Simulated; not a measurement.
`C#C[SiH2]CN` and `C#C[SiH2]C[SiH3]` differ in one atom or group.

PBE0-D4/def2-TZVP geometries, multiplicity 1. Each molecule was computed in one conformer, which needn't be the lowest.

```json
{"property": "LUMO energy (PBE/def2-TZVPP) / eV", "`C#C[SiH2]CN`": "-1.03"}
{"property": "HOMO energy (PBE/def2-TZVPP) / eV", "`C#C[SiH2]CN`": "-5.47"}
{"property": "HOMO energy (ωB97M-V/def2-TZVPP) / eV", "`C#C[SiH2]CN`": "-9.34"}
{"property": "size of the dipole moment (B3LYP/def2-TZVPP) / D", "`C#C[SiH2]CN`": "1.62"}
{"property": "HOMO–LUMO gap (B3LYP/def2-TZVPP) / eV", "`C#C[SiH2]CN`": "6.40"}
{"property": "size of the dipole moment (PBE/def2-TZVPP) / D", "`C#C[SiH2]CN`": "1.63"}
```

Question: What does the change do to each property? (Best estimate.)

Answer: The calculation gave: 
```json
{"property": "LUMO energy (PBE/def2-TZVPP) / eV", "`C#C[SiH2]C[SiH3]`": "-1.15", "shift": "-0.12"}
{"property": "HOMO energy (PBE/def2-TZVPP) / eV", "`C#C[SiH2]C[SiH3]`": "-6.98", "shift": "-1.51"}
{"property": "HOMO energy (ωB97M-V/def2-TZVPP) / eV", "`C#C[SiH2]C[SiH3]`": "-10.40", "shift": "-1.06"}
{"property": "size of the dipole moment (B3LYP/def2-TZVPP) / D", "`C#C[SiH2]C[SiH3]`": "1.11", "shift": "-0.51"}
{"property": "HOMO–LUMO gap (B3LYP/def2-TZVPP) / eV", "`C#C[SiH2]C[SiH3]`": "7.49", "shift": "1.09"}
{"property": "size of the dipole moment (PBE/def2-TZVPP) / D", "`C#C[SiH2]C[SiH3]`": "1.13", "shift": "-0.50"}
```

With PBE0 the HOMO falls by 1.24 eV and the LUMO falls by 0.14 eV, so the gap widens by about 1.10 eV. PBE moves the HOMO by -1.51 eV and ωB97M-V by -1.06 eV. Dipoles are sizes alone; their direction can turn.

B3LYP here is the variant with VWN-RPA as its local correlation; programs differ in this.

Positive LUMOs are unbound, so they and the gaps depend on the basis.

Wall-clock times of runs on species here (12 to 13 atoms): PBE0-D4/def2-TZVPP single point (2 runs), 1.7 to 3.7 s each; wB97M-V/def2-TZVPP single point (2 runs), 5.5 to 15 s each; PBE0-D4/def2-TZVP relaxation (2 runs), 15 to 21 s each. They ran on 4 threads of Arm Neoverse V1 or Intel Xeon 6975P-C. The hosts were shared, and the program was a development build.
